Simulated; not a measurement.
Reactions of `[NH2][W]([NH2])(=[S])=[S]`.

Computed with an electronic-structure code on PBE0-D4/def2-TZVP structures; ΔE is electronic, products minus reactants. CCSD(T)/CBS adds triple-zeta CCSD(T) − MP2 to the extrapolated MP2 energy (def2 sets, frozen cores). Elements past krypton have def2 core potentials. For In, Mg, Mo, Sn, Te, W outer-core shells are correlated without core-valence functions, which leaves a few kJ/mol of doubt a bond. Each species was taken in one conformer, which may not be the lowest. Close contacts that the SMILES don't draw, and that count in the energies: Cl···B 2.30 Å in `CBC(C)Cl`.

Problem. Order these by ΔE at CCSD(T)/CBS, lowest first. (Estimate.)
A. `[NH2][W]([NH2])(=[S])=[S]` + `CBC(C)Cl` → `[CH3][W]([NH2])(=[S])=[S]` + `CC(Cl)BN`
B. `[NH2][W]([NH2])(=[S])=[S]` + `OCN[SiH3]` → `[NH2][W]([OH])(=[S])=[S]` + `NCN[SiH3]`
C. `[NH2][W]([NH2])(=[S])=[S]` + `CC(F)[TeH]` → `[CH3][W]([NH2])(=[S])=[S]` + `NC(F)[TeH]`
D. `[NH2][W]([NH2])(=[S])=[S]` + `C[O][Mo](=[NH])(=[NH])[NH2]` → `C[O][W]([NH2])(=[S])=[S]` + `[NH]=[Mo](=[NH])([NH2])[NH2]`
E. `[NH2][W]([NH2])(=[S])=[S]` + `[OH][SnH]([Cl])[SiH2]F` → `[NH2][W](=[S])(=[S])[Cl]` + `[NH2][SnH]([OH])[SiH2]F`
F. `[NH2][W]([NH2])(=[S])=[S]` + `[Cl][Mg][Cl]` → `[NH2][W](=[S])(=[S])[Cl]` + `[NH2][Mg][Cl]`
G. `[NH2][W]([NH2])(=[S])=[S]` + `C[O][In]([CH3])[NH2]` → `C[O][W]([NH2])(=[S])=[S]` + `[CH3][In]([NH2])[NH2]`

Solution. A (-0.61 eV), B (-0.26 eV), G (-0.16 eV), D (-0.01 eV), E (+0.39 eV), F (+0.80 eV), C (+0.92 eV).

Largest T1 diagnostic: 0.022, for `[NH2][W]([OH])(=[S])=[S]`.

Wall times of runs on species here (3 to 13 atoms): PBE0-D4/def2-TZVP relaxation (19 runs), 5.5 s to 2.5 min each on 2 to 8 threads, plus one NVIDIA H100 GPU for 3 of the runs; PBE0-D4/def2-TZVP vibrational analysis (14 runs), 5.5 s to 3.9 min each on 2 to 8 threads, plus one NVIDIA H100 GPU for one of the runs. They ran on various AMD EPYC, Arm Neoverse and Intel Xeon processors (where recorded). Some hosts and some GPUs were shared, so the times are rough. The program was a development build.
